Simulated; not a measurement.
Consider the formal exchange of groups at the Al–C bond: `[F][AlH][CH2][SiH2]S` + `C#COC=O` → `C#[C][AlH][F]` + `O=COC[SiH2]S`.

Isolated molecules relaxed with PBE0-D4/def2-TZVP; ΔE leaves out vibrations. CCSD(T)/CBS adds triple-zeta CCSD(T) − MP2 to the extrapolated MP2 energy (def2 sets, frozen cores). This one scheme is used for every species. Each species was taken in one conformer, which may not be the lowest. Close contacts that the SMILES don't draw, and that count in the energies: S···Al 2.56 Å in `[F][AlH][CH2][SiH2]S`.

`[F][AlH][CH2][SiH2]S`:

```xyz
11

F    -0.420    0.578   -2.529
Al    0.568   -0.160   -1.409
C    -0.429   -1.126    0.021
Si   -0.169    0.105    1.355
S     0.769    1.787    0.241
H     2.039   -0.558   -1.827
H    -1.482   -1.218   -0.255
H    -0.032   -2.112    0.272
H    -1.347    0.682    2.049
H     0.893   -0.240    2.331
H    -0.391    2.263   -0.247
```

`C#COC=O`:

```xyz
7

C    -0.115   -1.591   -1.083
C    -0.355   -0.736   -0.283
O    -0.685    0.159    0.611
C     0.160    1.234    0.789
O     1.165    1.413    0.196
H     0.109   -2.345   -1.798
H    -0.279    1.865    1.569
```

`C#[C][AlH][F]`:

```xyz
6

C    -1.768   -0.536    0.092
C    -0.614   -0.179    0.028
Al    1.209    0.329   -0.041
F     1.580    1.736   -0.809
H    -2.787   -0.846    0.145
H     2.379   -0.505    0.585
```

`O=COC[SiH2]S`:

Z-matrix (Å, degrees):
```
C
Si 1 1.892
O 1 1.438 2 111.1
H 1 1.093 2 110.5 3 122.3
H 1 1.091 2 110.4 3 -117.3
S 2 2.140 1 105.6 3 -169.6
H 2 1.483 1 109.3 3 -47.7
H 2 1.485 1 110.6 3 72.5
C 3 1.332 1 116.1 2 91.0
H 6 1.342 2 94.0 1 -147.0
O 9 1.196 3 126.0 1 0.2
H 9 1.099 3 108.9 1 179.9
```

```tsv
level	ΔE (kcal/mol)
HF/def2-QZVPP	-14.2
MP2/CBS(def2)	-6.9
```

(1) What does CCSD(T)/CBS give? (Estimate.)

Largest T1 diagnostic among the species: 0.016.

Results:

(1) The calculation gave: -8.1 kcal/mol. The listed levels differ from it by -6.1, 1.2 kcal/mol.

In def2-TZVPP, CCSD(T) changes the Hartree–Fock value by +5.9 kcal/mol (the triples alone add +0.8 kcal/mol) and MP2 changes it by +7.1 kcal/mol. The D4 term adds +1.5 kcal/mol with B3LYP and +0.7 kcal/mol with PBE0; it sums over pairs of atoms, weighted by their polarisabilities, and B3LYP, whose exchange is more repulsive, gets the larger term.

B3LYP here is the variant with VWN-RPA as its local correlation; programs differ in this.

CCSD(T)/CBS has its own doubt, a few kJ/mol and more with outer-core shells, so smaller differences from it don't rank the levels.

Wall times of runs on species here (6 to 12 atoms): PBE0-D4/def2-TZVPP single point (4 runs), 1.8 to 3.6 s each on 2 to 4 threads, plus one NVIDIA H100 GPU for one of the runs; MP2/def2-QZVPP single point (3 runs), 5.5 to 20 s each on 2 to 4 threads, plus one NVIDIA H100 GPU for one of the runs; CCSD(T)/def2-QZVPP single point, 11 s on one NVIDIA H100 GPU, with 2 threads; CCSD(T)/def2-TZVPP single point (4 runs), 7 to 96 s each on 2 to 4 threads, plus one NVIDIA H100 GPU for 2 of the runs; PBE0-D4/def2-TZVP relaxation (4 runs), 14 to 49 s each on 2 to 4 threads, plus one NVIDIA H100 GPU for one of the runs; PBE0-D4/def2-TZVP vibrational analysis, 58 s on 2 threads. They ran on AMD EPYC 7R13 or Intel Xeon Platinum 8488C (where recorded). Some hosts and some GPUs were shared, and the program was a development build.
